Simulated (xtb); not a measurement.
AlN (SMILES [N]=[Al]), triplet, at a GFN2-xTB geometry (such geometries of metal compounds can be far from the true shape).

Input for xtb:
```
$ xtb mol.xyz --gfn 2 --uhf 2 --alpb ch2cl2 --json

# file mol.xyz
2

Al    -0.00000000    -0.00000000    -0.59733836
N      0.00000000     0.00000000     1.10934267
```

Question: What is the computed dipole moment (GFN2-xTB with ALPB(ch2cl2) in xtb 6.7.1)?

Answer: 3.95 D

Question: Predict the total energy from GFN2-xTB with ALPB(ch2cl2).

Answer: -3.8106 Eh

Question: Predict the partial charges in atom order from GFN2-xTB with ALPB(ch2cl2).

Answer: Al1 0.37, N2 -0.37
